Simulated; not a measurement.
Computed with an electronic-structure code on PBE0-D4/def2-TZVP structures; ΔE is electronic, products minus reactants. CCSD(T)/CBS is the MP2 limit (def2-TZVPP, def2-QZVPP) plus CCSD(T) − MP2 in def2-TZVPP, frozen cores. This one scheme is used for every species. Functionals use def2-TZVPP. B3LYP here is the variant with VWN-RPA as its local correlation; programs differ in this. Scalar relativity is left out up to krypton. Each species was taken in one conformer, which may not be the lowest.

Consider the ligand exchange at a Zn–C bond: `C[CH](S)[Zn][F]` + CH₃SH → `C[S][Zn][F]` + `CCS`.

Is it downhill or uphill in electronic energy at CCSD(T)/CBS, and by how much? (Estimate.)

The program gave: Downhill: ΔE = -1.09 eV.

What do these levels give: r2SCAN-D4, PBE0-D4, B3LYP-D4, B2PLYP, r2SCAN, HF/def2-TZVPP, CCSD/def2-TZVPP, CCSD(T)/def2-TZVPP, HF/def2-QZVPP, SCS-MP2/def2-QZVPP, HF/CBS(def2), MP2/CBS(def2)? (Best estimate.)

Computed: r2SCAN-D4 -1.06, PBE0-D4 -1.07, B3LYP-D4 -1.05, B2PLYP -1.07, r2SCAN -1.06, HF/def2-TZVPP -1.32, CCSD/def2-TZVPP -1.05, CCSD(T)/def2-TZVPP -1.02, HF/def2-QZVPP -1.34, SCS-MP2/def2-QZVPP -1.08, HF/CBS(def2) -1.35, MP2/CBS(def2) -1.08 eV.

Largest T1 diagnostic among the species: 0.015.

In def2-TZVPP, CCSD(T) changes the Hartree–Fock value by +0.30 eV (the triples alone add +0.03 eV) and MP2 by +0.31 eV. From PBE to PBE0 (25 % exact exchange), in def2-TZVPP and without D4, ΔE moves by −0.07 eV.

Wall times of runs on species here (6 to 10 atoms): PBE0-D4/def2-TZVPP single point (4 runs), 0.35 to 12 s each on 2 to 4 threads; r2SCAN-D4/def2-TZVPP single point (4 runs), 0.65 to 11 s each on 2 to 4 threads; CCSD(T)/def2-QZVPP single point, 14 s on 4 threads; PBE0-D4/def2-TZVP vibrational analysis (3 runs), 7.5 to 71 s each on 4 threads. They ran on various AMD EPYC, Arm Neoverse and Intel Xeon processors. The hosts were shared, and the program was a development build.
